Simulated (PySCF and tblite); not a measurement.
The numbers below are computed, except where a source is named.
C6H6O3, numbered as in [CH3:1][O:2][C:3](=[O:4])[c:5]1[cH:6][cH:7][cH:8][o:9]1.

Conformers came from 90 starts (ETKDG and KDG, MMFF94s, GFN2-xTB); geometries are PBE0-D3(BJ)/def2-SVP. Energies: PBE0-D3(BJ)/def2-SVPD (IEF-PCM, chloroform), with GFN2-xTB thermal terms (modes under about 100 cm⁻¹ blended into free rotors). Symmetry numbers and mirror images are counted. Conformers within 3 kcal/mol (GFN2-xTB free energy) were kept, 8 at most. Couplings: B3LYP/pcSseg-1 with pcJ-1 on H (gas phase; spin-dipole term only for pairs with B, N, F, Si or P). Couplings are for ¹H. Codes: tblite and PySCF.

Torsions listed: C1–O2–C3–O4, O2–C3–C5–O9.

| conformer | shape | weight % |
| --- | --- | --- |
| 1 | 0°, 180° | 54.7 |
| 2 | -1°, 0° | 45.3 |

(1) Give the couplings in each conformer and the averages at 298.15 K (pairs that fast motion interchanges averaged).

Results:

(1) 
```json
{"coupling": "²J(H1,H1)", "pairs": "3", "1": "-11.9", "2": "-11.9", "average (Hz)": "-11.9"}
{"coupling": "³J(H6,H7)", "pairs": "1", "1": "3.8", "2": "3.9", "average (Hz)": "3.9"}
{"coupling": "³J(H7,H8)", "pairs": "1", "1": "2.0", "2": "2.0", "average (Hz)": "2.0"}
```

Only couplings over up to 3 bonds are listed; longer-range ones, if any, are left out.

The run behind this (15 atoms in its input) took 2.2 min on one thread of Arm Neoverse V2. The host was shared with other jobs.
